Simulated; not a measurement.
Am5+, configuration [Rn] 5f(5/2: 3, 7/2: 0) 6d(3/2: 1, 5/2: 0) (not the ground configuration). Method: Dirac Kohn-Sham, PBE, spin-unpolarised, spherical densities, finite nucleus; Fermi nuclear charge, rms radius 5.9048 fm; computed with a radial shooting solver on a logarithmic mesh with Libxc functionals.

Unscreened Slater integrals over Kohn-Sham orbitals (hartree). Large and small components are both included. Empty in this configuration: 5f7/2.

integral,value
"F0(6d3/2,6d3/2)",0.44683
"F2(6d3/2,6d3/2)",0.24447
"F0(6d3/2,5f5/2)",0.53496
"F2(6d3/2,5f5/2)",0.19609
"G1(6d3/2,5f5/2)",0.097351
"G3(6d3/2,5f5/2)",0.080516
"F0(6d3/2,6p3/2)",0.49015
"F2(6d3/2,6p3/2)",0.25644
"G1(6d3/2,6p3/2)",0.30444
"G3(6d3/2,6p3/2)",0.19363
"F0(6d3/2,6p1/2)",0.50791
"G1(6d3/2,6p1/2)",0.24997
"F0(6d3/2,5f7/2)",0.53326
"F2(6d3/2,5f7/2)",0.19878
"G3(6d3/2,5f7/2)",0.083919
"G5(6d3/2,5f7/2)",0.065558
"F0(5f5/2,5f5/2)",0.81855
"F2(5f5/2,5f5/2)",0.41572
"F4(5f5/2,5f5/2)",0.27433
"F0(5f5/2,6p3/2)",0.63439
"F2(5f5/2,6p3/2)",0.27715
"G2(5f5/2,6p3/2)",0.16116
"G4(5f5/2,6p3/2)",0.12416
"F0(5f5/2,6p1/2)",0.69126
"G2(5f5/2,6p1/2)",0.22425
"F0(5f5/2,5f7/2)",0.81119
"F2(5f5/2,5f7/2)",0.41191
"F4(5f5/2,5f7/2)",0.27174
"G2(5f5/2,5f7/2)",0.41136
"G4(5f5/2,5f7/2)",0.27143
"G6(5f5/2,5f7/2)",0.20027
"F0(6p3/2,6p3/2)",0.55613
"F2(6p3/2,6p3/2)",0.30700
"F0(6p3/2,6p1/2)",0.58658
"G2(6p3/2,6p1/2)",0.30335
"F0(6p3/2,5f7/2)",0.63151
"F2(6p3/2,5f7/2)",0.27945
"G2(6p3/2,5f7/2)",0.16709
"G4(6p3/2,5f7/2)",0.12799
"F0(6p1/2,6p1/2)",0.62585
"F0(6p1/2,5f7/2)",0.68741
"G4(6p1/2,5f7/2)",0.17043
"F0(5f7/2,5f7/2)",0.80405
"F2(5f7/2,5f7/2)",0.40842
"F4(5f7/2,5f7/2)",0.26942
"F6(5f7/2,5f7/2)",0.19875

Run time: the calculation behind this took 0.27 s of wall time on one thread (processor not recorded).
